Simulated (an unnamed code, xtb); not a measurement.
GFN2-xTB against B3LYP (VWN5)-D3(BJ) for C3H6O (SMILES C=COC), multiplicity 1. Each level is taken at its own relaxed geometries (xtb for GFN2-xTB; the unnamed code for the rest; where no basis is named, def2-TZVP; correlated levels with the program's default frozen cores; DFT functionals carry a dispersion term only where D3 is named).

The structure compared is the lowest at B3LYP (VWN5)-D3(BJ) among those that both levels reach and that pass the checks made (modes over 15 cm⁻¹, clear bonding, no singlet with degenerate open orbitals and, where defined, T1 under 0.022 for singlets or 0.03 for open shells and <S²> within 0.1 of the pure value). Its geometry at B3LYP (VWN5)-D3(BJ):

```xyz
10

C      1.3575    -0.3037     0.4431
C      0.1479    -0.7124     0.8212
O     -1.0528    -0.3465     0.3180
C     -1.0440     0.5911    -0.7474
H      1.5274     0.4052    -0.3535
H      2.2232    -0.6972     0.9549
H      0.0097    -1.4270     1.6238
H     -2.0843     0.7600    -1.0152
H     -0.4993     0.1967    -1.6106
H     -0.5852     1.5339    -0.4343
```
Charge 0, spin multiplicity 1.

```tsv
quantity	GFN2-xTB	B3LYP (VWN5)-D3(BJ)	MP2	GFN2-xTB − B3LYP (VWN5)-D3(BJ)
C=COC (Cs) above C=COC (Cs) [another conformation, C–C–O–C torsions 180° against 0°] (kcal/mol)	2.2	2.3	-	-0.1
mean C–C bond (Å)	1.324	1.332	1.338	-0.008
mean C–H bond (Å)	1.085	1.087	1.086	-0.002
shortest O–C bond (Å)	1.354	1.352	1.353	+0.001
longest O–C bond (Å)	1.408	1.419	1.419	-0.011
highest mode (cm⁻¹)	3163	3257	3313	-94
harmonic zero-point energy (kcal/mol)	51.81	53.34	54.02	-1.53
```

A dash: that level gave no like point that passes the checks.

Energy differences are electronic, without zero-point terms. The ab initio and DFT runs are restricted. MP2 started from a stationary point reached with B3LYP (VWN5)-D3(BJ)/def2-TZVP. Only some starts were tried; other isomers or loose complexes may lie lower. Modes are matched by rank, not by symmetry. 

B3LYP (VWN5)-D3(BJ) is itself an approximate functional, so these are differences between two approximations. Differences are taken before rounding.
Bonds are judged by distance (1.2 times the sum of covalent radii, 1.32 for bridging hydrogen, 1.5 where pieces are held stiffly; atoms across a flat four-ring of two O, N, S or halogen bridges, and doubly bridged s-block atoms, are not joined).
